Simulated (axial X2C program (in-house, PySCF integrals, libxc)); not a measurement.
**Spin–orbit effects down a group: molecules with H, PBE0**

All values come from calculations with an axial X2C code built on PySCF integrals, spin-free (one-electron X2C) or two-component (2c: spin–orbit coupling with atomic mean-field Coulomb and Gaunt terms, which also bring small scalar terms), in Dyall basis sets with cores contracted in-house; open shells are unrestricted.

Basis sets: Fe dyall-cv3z, H dyall-v3z, Hs dyall-v3z, Os dyall-v3z, Ru dyall-cv3z.

| molecule | spin-free state | Re (Å) | ωe (cm⁻¹) | De (eV) | 2c state | Re 2c (Å) | ωe 2c (cm⁻¹) | De 2c (eV) |
| --- | --- | --- | --- | --- | --- | --- | --- | --- |
| FeH | M_S = 3/2, Λ = 1 | 1.543 | 1748.8 | 1.70 | Ω = 5/2 | 1.543 | 1748.2 | n/a |
| RuH | M_S = 3/2, Λ = 0 | 1.583 | 1968.5 | 2.77 | Ω = 3/2 | 1.584 | 1966.0 | n/a |
| OsH | M_S = 3/2, Λ = 0 | 1.580 | 2245.7 | 2.72 | Ω = 5/2 | 1.578 | 2256.6 | 2.58 |
| HsH | M_S = 3/2, Λ = 1 | 1.621 | 2349.6 | 2.40 | Ω = 5/2 | 1.649 | 2171.7 | 2.38 |

Each entry is the lowest single determinant of a limited PBE0 search at one distance. De goes to single-determinant-based atoms at the same level (for ions the charge split of lowest energy) and is withheld (n/a) where an atom does not fit its ground term or J level. Main or longest-lived isotopes. One determinant is a doubtful description, or other states lie close, for FeH, RuH, OsH, HsH; these need not be ground states, and all values refer to the states named. With several unpaired electrons the Ω given is that of one determinant, not necessarily of the lowest component. The functionals have no current term, which raises determinants with orbital currents. The lowest determinant changes configuration between the Hamiltonians for OsH, so two states are compared there.

Run times: 8 timed runs behind this (inputs of 2 atoms) needed 2.3 to 25 s of wall time each (median 7.1 s), on 1 to 2 threads of various Arm Neoverse processors. The hosts were shared with other jobs.
